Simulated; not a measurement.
Computed order of ionisation of protactinium. At each step one electron was removed from each of the four highest sub-shells of the ion before, moves of one valence electron (up to charge 6) and the configuration listed by NIST were tried, and the lowest configuration was kept. Calculated with a radial shooting solver on a logarithmic mesh with Libxc functionals: scalar-relativistic Kohn-Sham, r2SCAN, spin-polarised, spherical densities, finite nucleus; meta-GGA in the generalised Kohn-Sham scheme; Fermi nuclear charge, rms radius of each element as measured or else 0.836 A^(1/3) + 0.57 fm. Open shells are filled with parallel spins first.

species  lowest configuration found                 NIST configuration  margin to the next tried (eV)  IE (eV)  NIST IE (eV)       kind
Pa                 [Rn] 5f2 6d1 7s2                               same                          0.703    5.638           5.9  semi-emp.
Pa+                [Rn] 5f2 6d1 7s1  [Rn] 5f2 7s2 lies 0.009 eV higher                          0.009   11.677          11.9  semi-emp.
Pa2+                       [Rn] 5f3  [Rn] 5f2 6d1 lies 0.442 eV higher                          0.049   18.363          18.6  semi-emp.
Pa3+                       [Rn] 5f2                               same                          3.455   31.005          30.9  semi-emp.
Pa4+                       [Rn] 5f1                               same                          6.862   45.013          44.3     theory
Pa5+                           [Rn]                               same                         17.609   76.490            72     theory
Pa6+                       [Hg] 6p5                               same                         27.004   88.546            85     theory
Pa7+                       [Hg] 6p4                               same                         27.935   100.43            99     theory
Pa8+                       [Hg] 6p3                               same                         29.047   118.16           111     theory
Pa9+                       [Hg] 6p2                               same                         24.213   131.33           137     theory
Pa10+                      [Hg] 6p1                               same                         26.457   144.21           153     theory
Pa11+                          [Hg]                               same                         29.333   189.57           187     theory
Pa12+            [Xe] 4f14 5d10 6s1                               same                         68.106   207.00           203     theory
Pa13+                [Xe] 4f14 5d10                               same                         69.695   296.79           292     theory

Reference values: NIST Atomic Spectra Database (exp. = measured, semi-emp. = semi-empirical, theory = theoretical value adopted there). Open shells are spherical and high-spin; term and fine-structure splittings are not resolved. Spin-orbit splitting is averaged out at the scalar-relativistic level.

Beside tabulated values, note that scalar-relativistic runs lack spin-orbit coupling.

Time and hardware: 15 timed runs behind this took 0.23 to 3.8 s of wall time each (median 0.3 s), on one thread (processor not recorded).
